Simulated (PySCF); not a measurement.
Someone meant to run HF/6-31G*, IEF-PCM(water) in PySCF on CH$_{4}$Al (SMILES [CH3][AlH+]), charge +1, singlet, at a GFN2-xTB geometry (such geometries of metal compounds can be far from the true shape).

The PySCF input:
```python
from pyscf import gto, scf, solvent

mol = gto.M(
    atom='''
Al   -0.401723   -0.561401   -0.272490
C     0.650632    0.903378    0.442878
H     0.453680    1.036325    1.520356
H     0.388167    1.839167   -0.079520
H     1.728748    0.714597    0.303410
H    -1.251991   -1.712141   -0.859143
''',
    basis='6-31g*',
    charge=1,
    spin=0,
    verbose=4,
)

mf = scf.RHF(mol)
mf = mf.PCM()
mf.with_solvent.method = 'IEFPCM-SMD'
mf.with_solvent.eps = 78.3553
mf.kernel()
```

It wrote (shortened):

```
[INPUT]  5 H      1.728748000000   0.714597000000   0.303410000000 AA    3.266860258390   1.350392619436   0.573361803454 Bohr   0.0
[INPUT]  6 H     -1.251991000000  -1.712141000000  -0.859143000000 AA   -2.365920100420  -3.235477576639  -1.623544971837 Bohr   0.0

nuclear repulsion = 44.6586329279664
number of shells = 22
number of NR pGTOs = 94
number of NR cGTOs = 40
basis = 6-31g*
ecp = {}

******** <class 'pyscf.solvent._attach_solvent.PCMRHF'> ********
method = PCMRHF
initial guess = minao
damping factor = 0
level_shift factor = 0
DIIS = <class 'pyscf.scf.diis.CDIIS'>
diis_start_cycle = 1
diis_space = 8
diis_damp = 0
SCF conv_tol = 1e-09
SCF conv_tol_grad = None
SCF max_cycles = 50
direct_scf = True
direct_scf_tol = 1e-13
******** <class 'pyscf.solvent.pcm.PCM'> (In testing) ********

WARN: PCM is an experimental feature. It is still in testing.
Features and APIs may be changed in the future.

lebedev_order = 29 (302 grids per sphere)
eps = 78.3553
frozen = False
Set gradient conv threshold to 3.16228e-05
Initial guess from minao.
Traceback (most recent call last):
  File "input.py", line 22, in <module>
  File "<string>", line 2, in kernel
  File "site-packages/pyscf/scf/hf.py", line 2099, in scf
  File "site-packages/pyscf/scf/hf.py", line 132, in kernel
  File "site-packages/pyscf/solvent/_attach_solvent.py", line 88, in get_veff
  File "site-packages/pyscf/solvent/ddcosmo.py", line 764, in kernel
  File "site-packages/pyscf/solvent/pcm.py", line 470, in _get_vind
  File "site-packages/pyscf/solvent/pcm.py", line 445, in build
RuntimeError: Unknown implicit solvent model: IEFPCM-SMD
```

Diagnose this run.

The model's name is misspelt. The program stops before any SCF cycle: `RuntimeError: Unknown implicit solvent model: IEFPCM-SMD`. Mend: 'IEF-PCM'.
```diff
 mf = mf.PCM()
-mf.with_solvent.method = 'IEFPCM-SMD'
+mf.with_solvent.method = 'IEF-PCM'
 mf.with_solvent.eps = 78.3553
```
The mended run converges to -281.94180 Eh.
